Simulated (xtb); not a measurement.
xtb input (GFN-FF):

```bash
xtb mol.xyz --gfnff --opt tight --chrg 0 --uhf 1
```
mol.xyz:
```
2

Zr    -0.00000000    -0.00000000    -0.04472145
H      0.00000000     0.00000000     1.78885793
```

Output:

```
           -------------------------------------------------
          |                Calculation Setup                |
           -------------------------------------------------

          ==================== Thresholds ====================
          CN  :   150.00000
          rep :   500.00000
          disp:  2500.00000
          HB1 :   250.00000
          HB2 :   450.00000

          Pauling EN used:
          Z : 1  EN :  2.20
          Z :40  EN :  1.33
          electric field strengths (au): 0.000

           -------------------------------------------------
          |           Force Field Initialization            |
           -------------------------------------------------

          distances ...
          ----------------------------------------
          generating topology and atomic info file ...
          pair mat ...
          computing topology distances matrix with Floyd-Warshall algo ...
          making topology EEQ charges ...
          #fragments for EEQ constrain: 1
          ----------------------------------------
          generating topology and atomic info file ...
          pair mat ...
          computing topology distances matrix with Floyd-Warshall algo ...
          making topology EEQ charges ...
          #fragments for EEQ constrain: 1
          rings ...
          # BATM   0
          # H in HB   0

  atom   neighbors  erfCN metchar sp-hybrid imet pi  qest     coordinates
    1  Zr      1    0.96   0.11         1    2    0   0.231   -0.000000   -0.000000   -0.084511
    2  H       1    0.96   0.01         0    0    0  -0.231    0.000000    0.000000    3.380452

          #atoms :   2
          #bonds :   1
          #angl  :   0
          #tors  :   0
          #nmol  :   1
          #optfrag :   1
           -------------------------------------------------
          |                   G F N - F F                   |
          |          A general generic force-field          |
          |                  Version 1.0.3                  |
           -------------------------------------------------
          Number of HB bonds (bound hydrogen)     0
          Number of HB bonds (unbound hydrogen)   0
          Number of XB bonds                      0

 E+G (total)                   0 d,  0 h,  0 min,  0.000 sec
 distance/D3 list               ...        0 min,  0.000 sec (  0.882%)
 non bonded repulsion           ...        0 min,  0.000 sec ( 12.126%)
 dCN                            ...        0 min,  0.000 sec (  2.500%)
[...]

........................................................................
.............................. CYCLE    5 ..............................
........................................................................
     iter. time                 ...        0 min,  0.000 sec
 * total energy  :    -0.1350912 Eh     change       -0.1210042E-06 Eh
   gradient norm :     0.0001377 Eh/α   predicted    -0.1648916E-06 (  36.27%)
   displ. norm   :     0.0006210 α      lambda       -0.6073158E-07
   maximum displ.:     0.0006210 α      in ANC's #1, #1, #1, ...

   *** GEOMETRY OPTIMIZATION CONVERGED AFTER 5 ITERATIONS ***

------------------------------------------------------------------------
 total energy gain   :        -0.0075715 Eh       -4.7512 kcal/mol
 total RMSD          :         0.1930847 a0        0.1022 Å
 total power (kW/mol):        -3.9757994 (step)********** (real)
------------------------------------------------------------------------

 ANCopt (total)                0 d,  0 h,  0 min,  0.002 sec
 optimizer setup                ...        0 min,  0.000 sec (  8.241%)
 model hessian                  ...        0 min,  0.000 sec (  2.555%)
 ANC generation                 ...        0 min,  0.000 sec ( 12.078%)
 coordinate transformation      ...        0 min,  0.000 sec (  2.330%)
 single point calculation       ...        0 min,  0.001 sec ( 34.834%)
 optimization log               ...        0 min,  0.000 sec (  9.858%)
 hessian update                 ...        0 min,  0.000 sec (  1.437%)
 rational function              ...        0 min,  0.000 sec ( 12.154%)

================
 final structure:
================
2
 xtb: 6.7.1 (edcfbbe)
Zr           0.00000000000000        0.00000000000000        0.05745457966821
H            0.00000000000000        0.00000000000000        1.68668190033179
Note: The following floating-point exceptions are signalling: IEEE_DIVIDE_BY_ZERO IEEE_UNDERFLOW_FLAG IEEE_DENORMAL
normal termination of xtb

 Bond Distances (Angstroems)
 ---------------------------
Zr1-H2=1.6292        H2-Zr1=1.6292
 Zr H  Rav=1.6292 sigma=0.0000  Rmin=1.6292  Rmax=1.6292     1

 selected bond angles (degree)
 --------------------

 selected dihedral angles (degree)
 ---------------------------------

           -------------------------------------------------
          |                Final Singlepoint                |
           -------------------------------------------------
         :::::::::::::::::::::::::::::::::::::::::::::::::::::
         ::                     SUMMARY                     ::
         :::::::::::::::::::::::::::::::::::::::::::::::::::::
         :: total energy              -0.135091210042 Eh    ::
         :: gradient norm              0.000137746595 Eh/a0 ::
         ::.................................................::
         :: bond energy               -0.104483150835 Eh    ::
         :: angle energy               0.000000000000 Eh    ::
         :: torsion energy             0.000000000000 Eh    ::
         :: repulsion energy           0.001508818935 Eh    ::
         :: electrostat energy        -0.031724827951 Eh    ::
         :: dispersion energy         -0.000392050191 Eh    ::
         :: HB energy                  0.000000000000 Eh    ::
         :: XB energy                  0.000000000000 Eh    ::
         :: bonded atm energy          0.000000000000 Eh    ::
         :: external energy            0.000000000000 Eh    ::
         :: add. restraining           0.000000000000 Eh    ::
         :: total charge               0.000000000000 e     ::
         :::::::::::::::::::::::::::::::::::::::::::::::::::::

           -------------------------------------------------
          |                Property Printout                |
           -------------------------------------------------

molecular dipole:
                 x           y           z       tot (Debye)
 q only:        0.000       0.000      -0.683       1.735
           -------------------------------------------------
          |                Geometry Summary                 |
           -------------------------------------------------

      molecular mass/u    :       92.2315823
   center of mass at/Å    :        0.0000000       0.0000000       0.0752594
  moments of inertia/u·Å² :        0.0000000E+00   0.2646222E+01   0.2646222E+01
rotational constants/cm⁻¹ :             Infinity   0.6370454E+01   0.6370454E+01

 * 1 selected distances

     #   Z          #   Z                                           value/Å
     0   0          0   0                                         0.0000000 (max)

 * 0 distinct bonds (by element types)

   Z      Z             #   av. dist./Å        max./Å        min./Å

optimized geometry written to: xtbopt.xyz

           -------------------------------------------------
          | TOTAL ENERGY               -0.135091210042 Eh   |
          | GRADIENT NORM               0.000137746595 Eh/α |
           -------------------------------------------------
########################################################################
[WARNING] Runtime exception occurred
-1- gfnff_setup: Could not read topology file.
########################################################################

------------------------------------------------------------------------
------------------------------------------------------------------------
 total:
 SCF:
 ANC optimizer:
```
